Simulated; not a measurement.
Program: an electronic-structure code. Geometries: PBE0-D4/def2-TZVP. ΔE: electronic, gas phase. CCSD(T)/CBS adds triple-zeta CCSD(T) − MP2 to the extrapolated MP2 energy (def2 sets, frozen cores). DFT in def2-TZVPP. One conformer a species, not always the lowest.

Consider the formal exchange of groups at the Si–Si bond: `[SiH3][SiH2]S[SiH3]` + `C=C(O)F` → `C=C(F)[SiH3]` + `O[SiH2]S[SiH3]`.

`[SiH3][SiH2]S[SiH3]`:

Z-matrix (Å, degrees):
```
Si
Si 1 2.339
H 1 1.487 2 109.9
H 1 1.489 2 110.8 3 120.4
H 1 1.487 2 109.1 3 -119.5
S 2 2.148 1 110.1 3 57.9
H 2 1.490 1 111.1 3 -63.2
H 2 1.486 1 110.9 3 175.8
Si 6 2.136 2 96.8 1 -86.0
H 9 1.486 6 110.6 2 48.2
H 9 1.483 6 106.6 2 167.8
H 9 1.484 6 110.9 2 -72.4
```

`C=C(O)F`:

Z-matrix (Å, degrees):
```
C
C 1 1.320
H 1 1.078 2 119.7
H 1 1.079 2 119.7 3 180.0
O 2 1.334 1 126.3 3 -179.9
F 2 1.338 1 122.1 3 0.0
H 5 0.963 2 108.9 1 -179.7
```

`C=C(F)[SiH3]`:

Z-matrix (Å, degrees):
```
Si
C 1 1.877
H 1 1.485 2 109.8
H 1 1.485 2 109.8 3 119.7
H 1 1.483 2 107.6 3 -120.1
F 2 1.354 1 114.2 3 -59.8
C 2 1.323 1 126.7 3 120.2
H 7 1.084 2 121.6 1 180.0
H 7 1.082 2 119.7 1 -0.0
```

`O[SiH2]S[SiH3]`:

Cartesian coordinates in Å:
```
O -0.825 1.559 -0.869
Si -0.282 1.303 0.660
S -0.496 -0.727 1.279
Si 0.615 -1.636 -0.310
H -1.727 1.300 -1.066
H 1.140 1.703 0.621
H -1.045 2.074 1.673
H 1.060 -2.961 0.186
H -0.228 -1.821 -1.517
H 1.788 -0.794 -0.656
```

```tsv
species	ωB97X-V energy (Eh)
`[SiH3][SiH2]S[SiH3]`	-1271.36392
`C=C(O)F`	-253.08268
`C=C(F)[SiH3]`	-468.49764
`O[SiH2]S[SiH3]`	-1055.99598
```

Question: Work out ΔE.

Answer: ΔE = (-468.49764) + (-1055.99598) − (-1271.36392) − (-253.08268) = -0.04702 Eh = -123.5 kJ/mol. CCSD(T)/CBS gives -136.8 kJ/mol.

Largest T1 diagnostic among the species: 0.013.

From PBE to PBE0 (25 % exact exchange), in def2-TZVPP and without D4, ΔE moves by −4.2 kJ/mol.

Wall times of runs on species here (7 to 12 atoms): PBE0-D4/def2-TZVPP single point (4 runs), 1.8 to 6 s each; wB97X-V/def2-TZVPP single point (4 runs), 4.9 to 15 s each; PBE0-D4/def2-TZVP relaxation (4 runs), 14 s to 2.4 min each; PBE0-D4/def2-TZVP vibrational analysis (3 runs), 56 s to 3 min each; CCSD(T)/def2-TZVPP single point (4 runs), 36 s to 2.9 min each. They ran on 2 to 4 threads of Arm Neoverse V1 or Arm Neoverse V2 (where recorded). Some hosts were shared with other jobs. The program was a development build.
